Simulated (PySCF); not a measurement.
Work out the structure from these simulated measurements.

Formula: C2H8OS2Si3.

| Quantity | Value |
| --- | --- |
| Rotational structure | rotational constants A, B, C: 2.877, 0.272, 0.266 GHz [GFN2-xTB] |
| NMR, other nuclei | isotropic shieldings of nuclei other than C and H, by class: 300 (1 O), 373 (1 Si), 375 (1 Si), 401 (1 Si), 751 (1 S), 764 (1 S) ppm [GIAO PBE0/pcSseg-1] |
| 1H NMR | chemical shifts (computed TMS as zero) by class: 5.57 (2 H), 5.32 (2 H), 5.24 (2 H), 2.06 (1 H), 0.37 (1 H) ppm [GIAO PBE0/pcSseg-1] |
| Dipole | 2.57 D [PBE0/pcSseg-1] |
| 13C NMR | chemical shifts (computed TMS as zero) by class: 103.5 (1 C), 88.1 (1 C) ppm [GIAO PBE0/pcSseg-1] |

Electronic properties: PySCF, gas phase, density fitting. Levels stand in brackets. The structure is a single GFN2-xTB conformer in the gas phase; no vibrational or solvent corrections. NMR values are class means; diastereotopic atoms form classes of their own.

Q: Propose a structure and show how it fits.

A: Numbering: `[CH:1]#[C:2][SiH2:3][O:4][SiH2:5][S:6][SiH2:7][SH:8]`. Its formula, C2H8OS2Si3, gives 2 degrees of unsaturation: 0 rings and 2 π bonds in the structure found. 2 carbons fall into 2 classes; from least to most shielded: terminal alkyne carbon [C1] (103.5 ppm), alkyne carbon [C2] (88.1 ppm). Hydrogen classes from least to most shielded: 2 H on an oxygen-bound silicon, Si5 (5.57 ppm), 2 H on an SiH2 silicon, Si7 (5.32 ppm), 2 H on an oxygen-bound silicon, Si3 (5.24 ppm), 1 H on a terminal alkyne carbon, C1 (2.06 ppm), 1 H on a sulfur bonded to Si and H, S8 (0.37 ppm). The other shieldings belong to: 300 ppm, siloxane oxygen [O4]; 373 ppm, SiH2 silicon [Si7]; 375 ppm, oxygen-bound silicon [Si5]; 401 ppm, oxygen-bound silicon [Si3]; 751 ppm, sulfur bonded to 2 Si [S6]; 764 ppm, sulfur bonded to Si and H [S8]. The optimised geometry has point group C1 and is an asymmetric top. Structure: `C#C[SiH2]O[SiH2]S[SiH2]S`. The assignments are read from this structure; whether some other isomer fits the data as well wasn't checked.

Run time: the PBE0/pcSseg-1 NMR shielding run behind this (16 atoms in its input) took 45 s on one thread of Arm Neoverse V1, with a peak memory of 0.91 GiB. The host was shared with other jobs.
